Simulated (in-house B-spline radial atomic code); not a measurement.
Orbital energies and mean radii along the 95-electron series, configuration 1s2 2s2 2p6 3s2 3p6 3d10 4s2 4p6 4d10 4f14 5s2 5p6 5d10 5f5/2(6) 5f7/2(3) 6s2 6p6. The effective charge is n√(-2ε), a non-relativistic measure. Computed with a B-spline radial code for spherical atoms: Dirac-Hartree-Fock, jj configuration that fills j = l - 1/2 first, finite nuclei.

```
  ion    Z  energy of 6s1/2 (Eh)  mean radius of 6s1/2 (bohr)  energy of 5f7/2 (Eh)  mean radius of 5f7/2 (bohr)  effective charge of 6s1/2
 Bk2+   97               -2.8944                       1.3569              -0.81767                        1.238                     14.436
 Cf3+   98                     ?                            ?                     ?                            ?                          ?
 Es4+   99                     ?                            ?                     ?                            ?                          ?
 Fm5+  100               -4.9316                       1.2245               -2.8073                      0.99957                     18.843
 Md6+  101               -5.7189                       1.1844               -3.5954                      0.95043                     20.292
 No7+  102                -6.554                       1.1466               -4.4387                       0.9083                     21.723
 Lr8+  103               -7.4354                       1.1111               -5.3345                       0.8714                     23.138
 Rf9+  104               -8.3624                       1.0776               -6.2811                      0.83858                     24.538
Db10+  105               -9.3342                       1.0461               -7.2768                      0.80905                     25.924
Sg11+  106               -10.351                       1.0163               -8.3204                      0.78222                     27.299
Bh12+  107               -11.411                      0.98808                -9.411                      0.75767                     28.664
Hs13+  108                     ?                            ?                     ?                            ?                          ?
Mt14+  109               -13.665                      0.93598                -11.73                      0.71409                     31.367
Ds15+  110               -14.859                      0.91183               -12.956                       0.6946                     32.709
```

(1) Fill in the row of Cf3+.

(2) Fill in the row of Es4+.

(3) Fill in the row of Hs13+.

(4) How does the screening of 6s1/2 change?

## Answers

(1) energy of 6s1/2 (Eh): -3.5129; mean radius of 6s1/2 (bohr): 1.3113; energy of 5f7/2 (Eh): -1.4117; mean radius of 5f7/2 (bohr): 1.1335; effective charge of 6s1/2: 15.904.

(2) energy of 6s1/2 (Eh): -4.1949; mean radius of 6s1/2 (bohr): 1.2669; energy of 5f7/2 (Eh): -2.0777; mean radius of 5f7/2 (bohr): 1.0587; effective charge of 6s1/2: 17.379.

(3) energy of 6s1/2 (Eh): -12.516; mean radius of 6s1/2 (bohr): 0.96134; energy of 5f7/2 (Eh): -10.548; mean radius of 5f7/2 (bohr): 0.73505; effective charge of 6s1/2: 30.02.

(4) Z less the effective charge goes from 82.56 at Z = 97 to 77.29 at Z = 110.

Timing: 14 timed runs behind this took 1.2 to 3.4 s of wall time each (median 1.8 s), on one thread (processor not recorded).
